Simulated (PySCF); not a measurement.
An EPR property job and its printed output. Input:

```
{"job": {"kind": "epr", "basis": "pcH-1"}, "charge": 0, "multiplicity": 2}
P      3.494392    -0.315318     0.807320
Ge     1.739022     0.603386    -0.299821
Ge    -0.242715    -0.771788    -0.568603
Ge    -2.332156     0.108378     0.176583
H      2.810219    -0.259070     2.019195
H      1.298366     1.923937     0.322041
H      2.181523     1.039784    -1.683276
H     -0.031062    -2.117070     0.106217
H     -0.362737    -1.195344    -2.020078
H     -2.194978     1.076996     1.316482
H     -3.090319     0.856674    -0.879287
H     -3.268356    -0.951250     0.677201
```

Method used: UKS B3LYP, def2-TZVP with uncontracted s and p shells and three added tight s functions on Ge, pcH-1 on H P, non-relativistic, mean-field spin-orbit, GIAO (PySCF). One conformer (not necessarily the lowest) at the GFN2-xTB geometry, without solvent, vibrations or thermal averaging. Scalar relativity, which matters for contact couplings of copper and heavier atoms, is left out. GFN2-xTB frequencies show an imaginary mode (28i cm⁻¹), so this geometry is no minimum at that level. The geometry wasn't refined by DFT: couplings that depend on bond lengths, twists or pyramidal angles can differ widely from those at the functional's own minimum, by a factor of two or more for some ions and for spin on atoms past the first row.

Output of the driver script. Atoms in this output count from 0.

```
UKS, coarse grid
  cycle   1  E = -6577.18418853  |g| = 2.26e+00
  cycle   2  E = -6577.10883057  |g| = 1.40e+00
  cycle   3  E = -6577.28482375  |g| = 6.12e-01
  cycle   4  E = -6577.34393311  |g| = 6.26e-02
  cycle   5  E = -6577.34594772  |g| = 2.07e-02
  cycle   6  E = -6577.34616419  |g| = 4.41e-03
  cycle   7  E = -6577.34616810  |g| = 1.70e-03
  cycle   8  E = -6577.34617023  |g| = 6.65e-04
UKS, final grid
  cycle   1  E = -6577.34611707  |g| = 3.89e-04
  cycle   2  E = -6577.34611709  |g| = 4.59e-04
  cycle   3  E = -6577.34611717  |g| = 7.53e-05
  cycle   4  E = -6577.34611717  |g| = 4.20e-05
  cycle   5  E = -6577.34611717  |g| = 1.52e-05
E = -6577.34611717 Eh   <S^2> = 0.7537 (exact 0.7500)
g shifts (ppm)      1          2          3
  rmc          -167       -167       -167
  gc              3         39         51
  oz_so        -215       7095      18029
  total        -379       6967      17913
hyperfine (MHz)  atom isotope    a_iso     a_fc   dipolar eigenvalues
    0   31P     108.32     109.21   -315.92   -297.66    613.58
    1  73Ge      14.97      15.22     -0.74     -0.17      0.90
    2  73Ge     -18.87     -19.06     -4.28      2.02      2.25
    3  73Ge      -2.47      -2.50     -0.90      0.41      0.49
    4    1H     -34.61     -34.82    -17.31      2.81     14.50
    5    1H      54.61      54.62     -1.80     -1.65      3.45
    6    1H       0.33       0.32     -1.95     -1.61      3.56
    7    1H      -1.55      -1.55     -1.74     -0.75      2.49
    8    1H       5.74       5.73     -0.99     -0.37      1.36
    9    1H      -0.71      -0.71     -0.52     -0.27      0.79
   10    1H       1.70       1.70     -0.34     -0.22      0.55
   11    1H       3.89       3.89     -0.35     -0.18      0.53
```

|g| in the SCF lines is the orbital gradient. In the g block, columns 1 to 3 are the principal axes in rising order; rmc is the relativistic mass correction, gc the gauge correction and oz_so the orbital-Zeeman/spin–orbit term. a_fc is the Fermi-contact part of a_iso, the rest being spin–orbit.

What does the output say about convergence, stability and spin contamination?

The SCF converged after 13 cycles in all, 8 of them on the coarse grid; no stability test was run. ⟨S²⟩ = 0.7537 against the exact 0.7500, so spin contamination is small.

What are the principal g values and g_iso?

Adding the total shifts to 2.002319 gives 2.00194, 2.00929, 2.02023; their mean shift is 8167 ppm, so g_iso = 2.01049.

Which couplings shape the isotropic spectrum at natural abundance (0.05 mT or more)? Keep the log's numbering.

atom 0 (31P, I = 1/2): 108.3 MHz = 3.85 mT in magnitude, a 1:1 doublet; atom 4 (1H, I = 1/2): -34.6 MHz = 1.23 mT in magnitude, a 1:1 doublet; atoms 5, 6 (1H, I = 1/2): mean 27.5 MHz = 0.98 mT in magnitude, a 1:2:1 triplet; atoms 7, 8 (1H, I = 1/2): mean 2.1 MHz = 0.07 mT in magnitude, a 1:2:1 triplet; atoms 9, 10, 11 (1H, I = 1/2): mean 1.6 MHz = 0.06 mT in magnitude, a 1:3:3:1 quartet. Together 144 lines to first order. Class means assume fast exchange of nuclei equivalent by connectivity; if that motion is slow, each nucleus keeps its own coupling. The 1H value of +27.5 MHz is a mean of couplings from 0.3 to 54.6 MHz in this one geometry, not an average over conformers. The 1H value of +2.1 MHz is a mean of couplings from -1.5 to 5.7 MHz in this one geometry, not an average over conformers.

How large is the spin–orbit part of a_iso for atom 0 (31P)?

a_iso − a_fc = 108.32 − (109.21) = -0.89 MHz.

The species is `[PH][GeH2][GeH2][GeH3]` [radical]. The run used 364 basis functions and 11 iterations of the response equations. 

On Arm Neoverse V1, one thread, no GPU, shared host, this took 9.3 min of wall time (grids of density and orbitals included) and 1.7 GiB of memory at its peak.

The values belong to the conformer `[PH:1][GeH2:2][GeH2:3][GeH3:4]`: P1–Ge2–Ge3–Ge4 126°, H–P1–Ge2–Ge3 -71°.
Labels such as C1 count atoms from 1, the log's own numbers from 0.
